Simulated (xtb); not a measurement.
The aim was a calculation of GeI4, singlet, geometry from GFN2-xTB with GFN2-xTB with ALPB(water) (xtb).

Here is a job for xtb.
```
$ xtb mol.xyz --gfn 2 --chrg 0 --uhf 0 --json

# file mol.xyz
4

I    -0.93737717    2.25630829   -0.76722226
Ge   -0.00000000   -0.00000000    0.00000000
I    -1.74843862   -1.82920992   -0.39393718
I     0.56773246    0.11521228    2.49452181
I     2.11808334   -0.54231065   -1.33336237
```

The log (banner, timings and long lists left out):

```
   ID    Z sym.   atoms
    1   53 I      1, 3, 4
    2   32 Ge     2

           -------------------------------------------------
          |                Calculation Setup                |
           -------------------------------------------------

           -------------------------------------------------
          |                 G F N 2 - x T B                 |
           -------------------------------------------------

          ...................................................
          :                      SETUP                      :
          :.................................................:
          :  # basis functions                  40          :
          :  # atomic orbitals                  36          :
          :  # shells                           12          :
          :  # electrons                        25          :
          :  max. iterations                   250          :
          :  Hamiltonian                  GFN2-xTB          :
          :  restarted?                      false          :
          :  GBSA solvation                  false          :
          :  PC potential                    false          :
          :  electronic temp.          300.0000000     K    :
          :  accuracy                    1.0000000          :
          :  -> integral cutoff          0.2500000E+02      :
          :  -> integral neglect         0.1000000E-07      :
          :  -> SCF convergence          0.1000000E-05 Eh   :
          :  -> wf. convergence          0.1000000E-03 e    :
          :  Broyden damping             0.4000000          :
          :  net charge                          0          :
          :  unpaired electrons                  0          :
          ...................................................

 iter      E             dE          RMSdq      gap      omega  full diag
   1    -12.6065132 -0.126065E+02  0.246E+01    3.98       0.0  T
   2    -10.8267664  0.177975E+01  0.295E+01    4.63       1.0  T
   3    -13.4472084 -0.262044E+01  0.117E+01    4.29       1.0  T
   4    -13.2280932  0.219115E+00  0.120E+01    4.19       1.0  T
   5    -13.5109298 -0.282837E+00  0.291E+00    4.68       1.0  T
   6    -13.5193598 -0.843005E-02  0.154E+00    4.71       1.0  T
   7    -13.5296665 -0.103067E-01  0.359E-01    4.64       1.0  T
   8    -13.5296134  0.530751E-04  0.205E-01    4.64       1.0  T
   9    -13.5296705 -0.570812E-04  0.309E-02    4.64       1.6  T
[...]
         :: total energy             -13.518168844055 Eh    ::
[...]
        24                         -0.0050566              -0.1376
       ...                                ...                  ...
        36                          1.4672701              39.9265
      -------------------------------------------------------------
                  HL-Gap            0.1706776 Eh            4.6444 eV
             Fermi-level           -0.3703661 Eh          -10.0782 eV

     #   Z          covCN         q      C6AA      α(0)
     1  53 I        0.920    -0.113   380.212    33.661
     2  32 Ge       2.623     0.339   213.583    28.545
     3  53 I        0.920    -0.113   380.212    33.661
     4  53 I        0.920    -0.113   380.212    33.661

 Mol. C6AA /au·bohr⁶  :       5332.953845
 Mol. C8AA /au·bohr⁸  :     490097.935804
 Mol. α(0) /au        :        129.527432

Wiberg/Mayer (AO) data.
largest (>0.10) Wiberg bond orders for each atom

 ---------------------------------------------------------------------------
     #   Z sym  total        # sym  WBO       # sym  WBO       # sym  WBO
 ---------------------------------------------------------------------------
     1  53 I    1.288 --     2 Ge   1.047     3 I    0.121     4 I    0.121
     2  32 Ge   3.140 --     3 I    1.047     1 I    1.047     4 I    1.047
     3  53 I    1.288 --     2 Ge   1.047     1 I    0.121     4 I    0.121
     4  53 I    1.288 --     2 Ge   1.047     3 I    0.121     1 I    0.121
 ---------------------------------------------------------------------------

Topologies differ in total number of bonds
Writing topology from bond orders to xtbtopo.mol

molecular dipole:
                 x           y           z       tot (Debye)
 q only:        0.453      -0.116      -0.285
   full:        1.267      -0.324      -0.797       3.892
molecular quadrupole (traceless):
                xx          xy          yy          xz          yz          zz
 q only:        1.394      -0.696      -1.147      -1.711       0.438      -0.247
  q+dip:        5.655      -2.824      -4.651      -6.943       1.778      -1.004
   full:        5.944      -2.968      -4.889      -7.298       1.869      -1.055

           -------------------------------------------------
          | TOTAL ENERGY              -13.518168844055 Eh   |
          | GRADIENT NORM               0.019874001160 Eh/α |
          | HOMO-LUMO GAP               4.644373791656 eV   |
           -------------------------------------------------

normal termination of xtb
```

**Question.** Diagnose this run.

**Answer.** The first line of the XYZ file counts one atom too few, so the last iodine is dropped and xtb computes the GeI3 radical (25 electrons). The command also lacks `--alpb water`, so the run is in the gas phase, a much smaller effect (the solvation term for GeI4 is -0.007 Eh). The run ends without an error, but with the wrong result: -13.51817 Eh against -17.39332 Eh for the correct input (3.88 Eh). Signs: gap 4.64 eV in place of 2.67 eV; gradient norm 0.020 Eh/bohr in place of 0.000 Eh/bohr. Mend: give the true count and add `--alpb water`.
```diff
-$ xtb mol.xyz --gfn 2 --chrg 0 --uhf 0 --json
+$ xtb mol.xyz --gfn 2 --chrg 0 --uhf 0 --alpb water --json
 # file mol.xyz
-4
+5
```
